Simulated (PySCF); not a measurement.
Isomers of C5H8BNO2, from PySCF 2.14.0, PBE0-D3(BJ)/def2-SVP geometry optimisation, gas phase. One conformer each, no zero-point energy, no frequencies.

Question: Which isomer lies lower at this level?
A. `[N:1]#[C:2][CH2:3][C@@H:4]1[CH2:5][CH2:6][O:7][BH:8][O:9]1` with C2–C3–C4–C5 -62°, C3–C4–C5–C6 -172°, C4–C5–C6–O7 53°, C5–C6–O7–B8 -27°, C6–O7–B8–O9 0°: A = 4097, B = 995.2, C = 831.6 MHz, dipole 1.19 D
B. `[CH3:1]/[N:2]=[CH:3]\[C:4]1=[O+:5][BH2-:6][O:7][CH:8]=[CH:9]1` with N2–C3–C4–O5 -2°, C4–O5–B6–O7 -40°, O5–B6–O7–C8 39°, B6–O7–C8–C9 -14°, C3–C4–C9–C8 -162°: A = 3912, B = 1131, C = 905.2 MHz, dipole 3.20 D

Answer: A. That is `[C@H]1(CCOBO1)CC#N`, 48.6 kcal/mol below the other.

```csv
SMILES,mapped SMILES,E (Eh),relative (kcal/mol),relative (kJ/mol),dipole (D)
N#CC[C@@H]1CCOBO1,[N:1]#[C:2][CH2:3][C@@H:4]1[CH2:5][CH2:6][O:7][BH:8][O:9]1,-424.68382,0.0,0.0,1.19
C/N=C\C1=[O+][BH2-]OC=C1,[CH3:1]/[N:2]=[CH:3]\[C:4]1=[O+:5][BH2-:6][O:7][CH:8]=[CH:9]1,-424.60631,48.6,203.5,3.20
```

Of two timed runs behind this (PBE0-D3(BJ)/def2-SVP geometry optimisation; inputs of 17 atoms), the shorter needed 79 s of wall time and the longer 4.5 min, on one thread of Arm Neoverse V1 or Arm Neoverse V2. The hosts were shared with other jobs, which can slow a run.
